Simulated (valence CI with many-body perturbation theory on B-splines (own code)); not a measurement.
## E1 line list for Mc33+

Level of theory: relativistic CI+MBPT: four valence electrons over a frozen Dirac-Fock core [Xe] 4f14 5d10, a basis of 8 s, 8 p, 9 d, 9 f, 6 g, 3 h, 2 i functions for each j, with the one-electron correlation potential Σ1 (screened to all orders), the two-electron term Σ2, the three-electron term Σ3, Breit, model QED; selected single and double excitations, second order for the rest, scaled by the run's own slope (own B-spline code, finite nucleus).

No measured spectrum was set against this ion. As an estimate, large intervals hold to a few tenths of a per cent, small ones and those within an open d or f shell to about a per cent. Core correlation moves these levels by up to 15000 cm⁻¹, and in measured spectra 5 to 20 % of such shifts remained as error; rates that hang on mixing are uncertain with them. The start configuration was taken from a lighter ion of the sequence.

Lines 1 to 50 of 122 in falling wavelength, among levels below 231250 cm⁻¹, chosen from the strongest by gf and those to the six lowest levels. Wavelengths and rates use the calculated energies. Electric multipoles are in the length gauge, E1 and E2 with the static RPA response of the core. Weak lines are less certain than strong ones. Lines between different terms over intervals too small for the method are left out, as are lines whose strength nearly cancels. The highest levels of a list are the least certain.

Levels are named by their leading jj configuration (3d3/2^4 stands for four electrons in 3d with j = 3/2), which in mixed levels can hold well under half, so a name can repeat and another be missing. Letters in brackets count levels of one name in rising energy.

```tsv
λ vac (Å)	Upper	Lower	A (s⁻¹)	S (a.u.) with core polarisation	S without
12340	(5f5/2^3 6s) J=2 [a]	(5f5/2^3 5f7/2) J=2 [c]	9.22e+00	4.28e-05	6.24e-05
11470	(5f5/2^3 6s) J=3	(5f5/2^2 5f7/2^2) J=3 [a]	1.72e+01	8.97e-05	1.35e-04
10900	(5f5/2^2 5f7/2 6s) J=4	(5f5/2^2 5f7/2^2) J=5 [d]	6.58e+00	3.79e-05	5.73e-05
8888	(5f5/2^2 5f7/2 6s) J=5 [a]	(5f5/2^2 5f7/2^2) J=6 [c]	7.38e+00	2.81e-05	4.24e-05
7661	(5f5/2^3 6s) J=4	(5f5/2^3 5f7/2) J=5 [b]	1.47e+01	2.94e-05	4.40e-05
7193	(5f5/2^2 5f7/2^2) J=2 [c]	(5f5/2^3 6s) J=2 [b]	7.62e+01	7.00e-05	1.04e-04
6420	(5f5/2^2 5f7/2^2) J=2 [a]	(5f5/2^3 6s) J=1	3.74e+01	2.44e-05	3.71e-05
6177	(5f5/2^2 5f7/2^2) J=1	(5f5/2^3 6s) J=2 [a]	1.20e+02	4.20e-05	6.33e-05
5632	(5f5/2^2 5f7/2 6s) J=6	(5f5/2^2 5f7/2^2) J=6 [b]	1.56e+01	1.78e-05	2.78e-05
5318	(5f5/2^2 5f7/2^2) J=3 [b]	(5f5/2^3 6s) J=2 [b]	4.16e+01	2.16e-05	3.26e-05
4927	(5f5/2^2 5f7/2 6s) J=5 [b]	(5f5/2^2 5f7/2^2) J=5 [c]	1.07e+02	6.98e-05	1.04e-04
4900	(5f5/2^2 5f7/2 6s) J=5 [b]	(5f5/2^2 5f7/2^2) J=6 [d]	1.87e+02	1.19e-04	1.72e-04
4808	(5f5/2^2 5f7/2 6s) J=5 [a]	(5f5/2^2 5f7/2^2) J=5 [b]	3.33e+01	2.01e-05	2.97e-05
3803	(5f5/2^2 5f7/2^2) J=2 [c]	(5f5/2^3 6s) J=2 [a]	3.10e+02	4.21e-05	6.39e-05
3507	(5f5/2^3 6s) J=3	(5f5/2^3 5f7/2) J=3 [c]	1.73e+02	2.58e-05	3.78e-05
3493	(5f5/2^3 6s) J=3	(5f5/2^3 5f7/2) J=2 [c]	9.14e+01	1.35e-05	1.93e-05
3233	(5f5/2^2 5f7/2 6s) J=5 [b]	(5f5/2^2 5f7/2^2) J=6 [c]	1.40e+02	2.56e-05	3.85e-05
3146	(5f5/2^2 5f7/2^2) J=2 [c]	(5f5/2^3 6s) J=1	9.51e+02	7.31e-05	1.10e-04
3037	(5f5/2^2 5f7/2^2) J=3 [c]	(5f5/2^3 6s) J=3	2.84e+02	2.75e-05	4.14e-05
3013	(5f5/2^2 5f7/2^2) J=3 [d]	(5f5/2^3 6s) J=3	7.52e+02	7.11e-05	1.06e-04
2941	(5f5/2^2 5f7/2 6s) J=4	(5f5/2^2 5f7/2^2) J=5 [b]	2.44e+02	2.76e-05	4.19e-05
2758	(5f5/2^2 5f7/2 6s) J=5 [b]	(5f5/2^2 5f7/2^2) J=4 [c]	1.04e+02	1.18e-05	1.87e-05
2540	(5f5/2^2 5f7/2 6s) J=3	(5f5/2^2 5f7/2^2) J=2 [c]	1.35e+02	7.62e-06	1.16e-05
2457	(5f5/2^3 6s) J=3	(5f5/2^3 5f7/2) J=4 [c]	2.05e+02	1.05e-05	1.54e-05
2435	(5f5/2^2 5f7/2^2) J=3 [c]	(5f5/2^3 6s) J=2 [b]	4.50e+02	2.24e-05	3.34e-05
2420	(5f5/2^2 5f7/2^2) J=3 [d]	(5f5/2^3 6s) J=2 [b]	1.67e+03	8.16e-05	1.22e-04
2321	(5f5/2^3 6s) J=4	(5f5/2^3 5f7/2) J=4 [a]	2.34e+02	1.30e-05	1.97e-05
2265	(5f5/2^2 5f7/2^2) J=4 [a]	(5f5/2^3 6s) J=4	5.04e+02	2.60e-05	3.93e-05
2170	(5f5/2^2 5f7/2^2) J=4 [b]	(5f5/2^3 6s) J=5	2.32e+02	1.05e-05	1.60e-05
2129	(5f5/2^2 5f7/2 6s) J=2	(5f5/2^2 5f7/2^2) J=2 [b]	3.26e+02	7.77e-06	1.14e-05
2059	(5f5/2^2 5f7/2 6s) J=2	(5f5/2^2 5f7/2^2) J=1	3.16e+02	6.81e-06	9.98e-06
1992	(5f5/2^2 5f7/2^2) J=5 [b]	(5f5/2^3 6s) J=5	1.39e+03	5.95e-05	8.92e-05
1971	(5f5/2^2 5f7/2^2) J=2 [d]	(5f5/2^3 6s) J=2 [a]	1.70e+03	3.21e-05	4.80e-05
1934	(5f5/2^2 5f7/2^2) J=6 [b]	(5f5/2^3 6s) J=5	1.67e+02	7.76e-06	1.19e-05
1874	(5f5/2^2 5f7/2 6s) J=4	(5f5/2^2 5f7/2^2) J=4 [a]	4.80e+02	1.40e-05	2.08e-05
1871	(5f5/2^2 5f7/2^2) J=3 [c]	(5f5/2^3 6s) J=2 [a]	5.90e+02	1.33e-05	2.05e-05
1861	(5f5/2^3 6s) J=1	(5f5/2^3 5f7/2) J=2 [b]	1.49e+03	1.42e-05	2.14e-05
1857	(5f5/2^2 5f7/2 6s) J=3	(5f5/2^2 5f7/2^2) J=3 [a]	4.25e+02	9.41e-06	1.36e-05
1850	(5f5/2^2 5f7/2 6s) J=6	(5f5/2^3 5f7/2) J=5 [c]	4.87e+02	1.98e-05	2.94e-05
1837	(5f5/2^2 5f7/2^2) J=4 [c]	(5f5/2^3 6s) J=5	3.21e+02	8.83e-06	1.38e-05
1784	(5f5/2^3 6s) J=4	(5f5/2^3 5f7/2) J=5 [a]	6.48e-01	1.63e-08	2.01e-08
1778	(5f5/2^2 5f7/2 6s) J=6	(5f5/2^2 5f7/2^2) J=6 [a]	4.45e+02	1.60e-05	2.43e-05
1773	(5f5/2^3 6s) J=5	(5f5/2^3 5f7/2) J=4 [a]	1.69e+02	5.10e-06	7.23e-06
1733	(5f5/2^2 5f7/2 6s) J=5 [b]	(5f5/2^2 5f7/2^2) J=5 [a]	8.61e+02	2.43e-05	3.71e-05
1688	(5f5/2^3 6s) J=3	(5f5/2^3 5f7/2) J=4 [b]	1.55e+03	2.57e-05	3.69e-05
1684	(5f5/2^2 5f7/2^2) J=4 [b]	(5f5/2^3 6s) J=4	3.37e+02	7.14e-06	1.08e-05
1674	(5f5/2^2 5f7/2^2) J=6 [c]	(5f5/2^3 6s) J=5	4.62e+02	1.39e-05	2.14e-05
1620	(5f5/2^2 5f7/2 6s) J=6	(5f5/2^3 5f7/2) J=6 [b]	2.48e+03	6.75e-05	1.02e-04
1591	(5f5/2^3 6s) J=1	(5f5/2^3 5f7/2) J=2 [a]	9.08e+03	5.41e-05	7.92e-05
1581	(5f5/2^2 5f7/2 6s) J=5 [a]	(5f5/2^3 5f7/2) J=6 [b]	1.18e+04	2.53e-04	3.73e-04
```

The run behind this needed 7.1 min (wall time) on one thread of Intel Xeon at 2.3 GHz. The host was shared, so the time is rough.
